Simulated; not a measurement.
Values are calculated unless marked as measured or tabulated.
Minus the highest occupied eigenvalue as an estimate of the ionisation energy, Ge20+ to Ge31+. The LB94 potential has the -1/r tail that LDA and GGA lack but no energy functional. Level of theory: scalar-relativistic Kohn-Sham, LB94 model potential, spin-polarised, spherical densities, finite nucleus; open shells are filled with parallel spins first; Fermi nuclear charge, rms radius 4.0742 fm (a radial shooting solver on a logarithmic mesh with Libxc functionals).

| species | configuration | HOMO | -e(HOMO) (eV) | <r> (bohr) | IE, NIST (eV) | kind |
|---|---|---|---|---|---|---|
| Ge20+ | [Ne] 3s2 | 3s | 839.43 | 0.517 | 837 | semi-emp. |
| Ge21+ | [Ne] 3s1 | 3s up | 885.90 | 0.511 | 880.44 | semi-emp. |
| Ge22+ | [Ne] | 2p | 2170.7 | 0.180 | 2178.2 | exp. |
| Ge23+ | [He] 2s2 2p5 | 2p down | 2294.3 | 0.177 | 2304 | semi-emp. |
| Ge24+ | [He] 2s2 2p4 | 2p down | 2418.6 | 0.174 | 2439 | semi-emp. |
| Ge25+ | [He] 2s2 2p3 | 2p up | 2577.0 | 0.172 | 2575 | semi-emp. |
| Ge26+ | [He] 2s2 2p2 | 2p up | 2709.5 | 0.169 | 2737 | semi-emp. |
| Ge27+ | [He] 2s2 2p1 | 2p up | 2842.5 | 0.167 | 2882 | semi-emp. |
| Ge28+ | [He] 2s2 | 2s | 3064.6 | 0.193 | 3074 | semi-emp. |
| Ge29+ | [He] 2s1 | 2s up | 3190.6 | 0.192 | 3194.3 | theory |
| Ge30+ | [He] | 1s | 13505.2 | 0.0466 | 13557.4 | theory |
| Ge31+ | 1s1 | 1s up | 14052.4 | 0.0461 | 14119.4 | theory |

Reference values: NIST Atomic Spectra Database (exp. = measured, semi-emp. = semi-empirical, theory = theoretical value adopted there). Open shells are spherical and high-spin; term and fine-structure splittings are not resolved.

Run times: 12 timed runs behind this took 0.02 to 0.09 s of wall time each (median 0.08 s), on one thread (processor not recorded).
